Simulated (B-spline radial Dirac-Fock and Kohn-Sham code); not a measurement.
**Auger decay of the 4f7/2 hole in Th⁴⁺**

System: Th⁴⁺, configuration 1s2 2s2 2p6 3s2 3p6 3d10 4s2 4p6 4d10 4f14 5s2 5p6 5d10 6s2 6p6.

The computed values come from a radial finite-basis atomic code: a relativistic independent-particle model: LDA orbitals of the hole state, radiative multipoles to third order, Auger rates from the Coulomb interaction with a continuum orbital, Dirac-Fock energies. Kinetic energies are configuration averages from the vacuum level; the two-hole energies are estimated from single-hole states.

| transition | kinetic energy (eV) | width (meV) | share (%) |
| --- | --- | --- | --- |
| N7-O3P1 | 43.23 | 5.62 | 8.7 |
| N7-O3P2 | 64.96 | 2.11 | 3.3 |
| N7-O3P3 | 74.97 | 6.98 | 10.8 |
| N7-O4O4 | 83.94 | 1.49 | 2.3 |
| N7-O4O5 | 90.75 | 15.8 | 24.5 |
| N7-O5O5 | 98.02 | 13.9 | 21.6 |
| N7-O5P1 | 145.7 | 1.52 | 2.4 |
| N7-O5P2 | 167.3 | 1.69 | 2.6 |
| N7-O4P3 | 170.2 | 3.73 | 5.8 |
| N7-O5P3 | 177.2 | 8.22 | 12.8 |

The listed channels hold 95 % of the non-radiative rate. Summed by principal shells, of 0.0644 eV in all: NOP 50.3 %, NOO 48.4 %, NPP 1.3 %.
